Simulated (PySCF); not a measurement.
**Vertical ionisation of several complexes**

Computed with PySCF 2.14.0, TPSS, def2-SVP on the ligands and scalar-relativistic core potentials on the metal (def2; Stuttgart 1997 for actinides; CRENBL for Ra), no spin-orbit coupling, vacuum. One electron is taken off at the relaxed geometry; the lower of the one or two spin states computed is given. Charges are Mulliken's.

The compounds:

```tsv
compound	state	point group	M–first ligand (Å)
[Pb(BH4)]+	singlet	C3v	2.188
[Bi(CN)2]+	singlet	C2v	2.195
[ReF6]+	singlet	Oh	1.817
[BiI2]+	singlet	C2v	2.747
[ReO2F2]+	singlet	C2v	1.677
[ReO3(H2O)2]+	singlet	C1	1.708
```

Order them by vertical ionisation energy, lowest first.
A. [ReO2F2]+
B. [Bi(CN)2]+
C. [BiI2]+
D. [ReO3(H2O)2]+
E. [ReF6]+
F. [Pb(BH4)]+

C (14.16 eV), D (16.17 eV), B (16.67 eV), F (16.81 eV), A (19.64 eV), E (21.08 eV).

What are the other results?


| compound | ionisation energy (eV) | −ε(HOMO) (eV) | state after | change of charge on M (e) | spin on M after (e) |
| --- | --- | --- | --- | --- | --- |
| [Pb(BH4)]+ | 16.81 | 13.46 | doublet | 0.42 | 0.21 |
| [Bi(CN)2]+ | 16.67 | 13.75 | doublet | 0.35 | 0.07 |
| [ReF6]+ | 21.08 | 17.71 | doublet | 0.10 | -0.15 |
| [BiI2]+ | 14.16 | 11.51 | doublet | 0.21 | -0.10 |
| [ReO2F2]+ | 19.64 | 15.99 | doublet | 0.21 | -0.21 |
| [ReO3(H2O)2]+ | 16.17 | 12.77 | doublet | 0.19 | -0.20 |

One start shape was tried for each compound. Distances are means of the shortest metal–ligand contacts. Open shells may have lower solutions than those found. Not shown here to be minima: [Pb(BH4)]+, [Bi(CN)2]+, [ReF6]+, [BiI2]+, [ReO2F2]+, [ReO3(H2O)2]+.

Run times: 18 timed runs behind this (inputs of 3 to 10 atoms) took 2 s to 2.8 min of wall time each (median 24 s), on 2 threads of various AMD EPYC, Arm Neoverse and Intel Xeon processors. The hosts were shared, so the times are rough.
